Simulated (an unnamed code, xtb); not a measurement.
**Two isomers of C2H6SSi**

Structure a: `[SiH3]/C=C/S`, a singlet. Structure b: `C=C([SiH3])S`, a singlet. Both are isolated molecules in the gas phase, relaxed with PBE0-D3(BJ)/def2-SVP; the shapes shown needn't be the lowest conformers.

a (Å):

```xyz
10

C    -0.7788   -0.7567    1.7359
C    -0.0801    0.3746    1.9295
S    -0.2512    1.9209    1.1337
Si   -0.4351   -2.3131    2.6986
H    -1.6377   -2.7514    3.4742
H     0.6894   -2.0491    3.6480
H    -0.0556   -3.4421    1.7924
H    -1.5787   -0.7589    0.9835
H     0.7267    0.4157    2.6724
H    -1.2703    1.5771    0.3153
```

b (Å):

```csv
atom,x (Å),y (Å),z (Å)
C,-0.8698,-1.3254,3.5664
C,-0.7449,-0.5544,2.4749
S,-1.3410,1.1130,2.4937
Si,0.1973,-1.1245,0.9535
H,-1.3939,-0.9857,4.4665
H,-0.4378,-2.3299,3.5920
H,-0.6421,-0.8761,-0.2597
H,0.5013,-2.5814,1.0715
H,1.4638,-0.3470,0.8035
H,-1.4983,1.2524,1.1591
```

Task: Estimate E(b) − E(a) at the level CCSD(T)/def2-SVP + ΔMP2/def2-TZVPP.

Result: Too close to call at this level: CCSD(T)/def2-SVP + ΔMP2/def2-TZVPP gives E(b) − E(a) = +0.027 eV.

Level by level:

```json
{"level": "GFN2-xTB", "geometry": "GFN2-xTB", "E(b) − E(a) (eV)": "+0.126", "departure from the last row (eV)": "+0.099", "job, with rough time for the two": "optimisation"}
{"level": "HF/STO-3G", "geometry": "GFN2-xTB", "E(b) − E(a) (eV)": "+0.161", "departure from the last row (eV)": "+0.134", "job, with rough time for the two": "single point, 0.34 s"}
{"level": "r2SCAN-D4/def2-SVP", "geometry": "GFN2-xTB", "E(b) − E(a) (eV)": "+0.080", "departure from the last row (eV)": "+0.053", "job, with rough time for the two": "single point, 2.8 s"}
{"level": "PBE0-D3(BJ)/def2-SVP", "geometry": "PBE0-D3(BJ)/def2-SVP", "E(b) − E(a) (eV)": "+0.075", "departure from the last row (eV)": "+0.048", "job, with rough time for the two": "optimisation, 53 s"}
{"level": "HF/def2-SVP", "geometry": "PBE0-D3(BJ)/def2-SVP", "E(b) − E(a) (eV)": "+0.078", "departure from the last row (eV)": "+0.051", "job, with rough time for the two": "part of the CCSD(T) run"}
{"level": "MP2/def2-SVP", "geometry": "PBE0-D3(BJ)/def2-SVP", "E(b) − E(a) (eV)": "+0.056", "departure from the last row (eV)": "+0.029", "job, with rough time for the two": "part of the CCSD(T) run"}
{"level": "CCSD(T)/def2-SVP", "geometry": "PBE0-D3(BJ)/def2-SVP", "E(b) − E(a) (eV)": "+0.045", "departure from the last row (eV)": "+0.018", "job, with rough time for the two": "single point"}
{"level": "CCSD(T)/def2-SVP + ΔMP2/def2-TZVPP", "geometry": "PBE0-D3(BJ)/def2-SVP", "E(b) − E(a) (eV)": "+0.027", "departure from the last row (eV)": "", "job, with rough time for the two": "single point, 16 s"}
```

As drawn, both hold the same kinds of bond in the same numbers.

The largest departure from CCSD(T)/def2-SVP + ΔMP2/def2-TZVPP is that of HF/STO-3G, 0.134 eV. The last row adds to CCSD(T) the change of the MP2 difference between the two basis sets, here −0.018 eV.

With harmonic frequencies from PBE0-D3(BJ)/def2-SVP (ideal gas, rigid rotor, one conformer each, 298.15 K, 1 atm): the zero-point term adds −0.007 eV; ΔH is +0.021 and ΔG +0.016 eV.

The correlated steps freeze 12 core orbitals. Mirror images aren't counted in ΔG. Programs: unnamed code, xtb 6.7.1; the last row on 2 threads of Intel(R) Xeon(R) Platinum 8375C CPU @ 2.90GHz (Ice Lake) on a shared host.
